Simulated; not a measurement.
Pa55+, 36 electrons, occupied as [Ar] 3d10 4s2 4p5 4f1 (not the ground configuration). Calculated with a radial shooting solver on a logarithmic mesh with Libxc functionals: scalar-relativistic Kohn-Sham, PBE, spin-polarised, spherical densities, finite nucleus; open shells are filled with parallel spins first (spin-orbit coupling, left out, can overturn this in heavy ions); Fermi nuclear charge, rms radius 5.6995 fm.

Unscreened Slater integrals over Kohn-Sham orbitals (eV). They are taken over the spin-up orbitals.

| integral | value |
|---|---|
| F0(4f,4f) | 87.921 |
| F2(4f,4f) | 47.986 |
| F4(4f,4f) | 31.708 |
| F6(4f,4f) | 23.336 |
| F0(4f,4p) | 82.026 |
| F2(4f,4p) | 41.073 |
| G2(4f,4p) | 30.605 |
| G4(4f,4p) | 23.024 |
| F0(4f,4s) | 84.143 |
| G3(4f,4s) | 28.586 |
| F0(4f,3d) | 107.26 |
| F2(4f,3d) | 38.542 |
| F4(4f,3d) | 21.355 |
| G1(4f,3d) | 36.222 |
| G3(4f,3d) | 21.658 |
| G5(4f,3d) | 15.086 |
| F0(4p,4p) | 78.831 |
| F2(4p,4p) | 40.823 |
| F0(4p,4s) | 80.424 |
| G1(4p,4s) | 53.825 |
| F0(4p,3d) | 99.640 |
| F2(4p,3d) | 29.276 |
| G1(4p,3d) | 9.4461 |
| G3(4p,3d) | 9.6271 |
| F0(4s,4s) | 82.206 |
| F0(4s,3d) | 102.62 |
| G2(4s,3d) | 10.105 |
| F0(3d,3d) | 179.68 |
| F2(3d,3d) | 92.153 |
| F4(3d,3d) | 59.435 |

Derived for the open shells (J is the average intra-shell exchange parameter used in DFT+U). 4p: J = F2/5 = 8.165 eV. 4f: F4/F2 = 0.661, F6/F2 = 0.486, J = (286 F2 + 195 F4 + 250 F6)/6435 = 4.000 eV.

Time and hardware: the calculation behind this took 0.14 s (wall time) on one thread (processor not recorded).
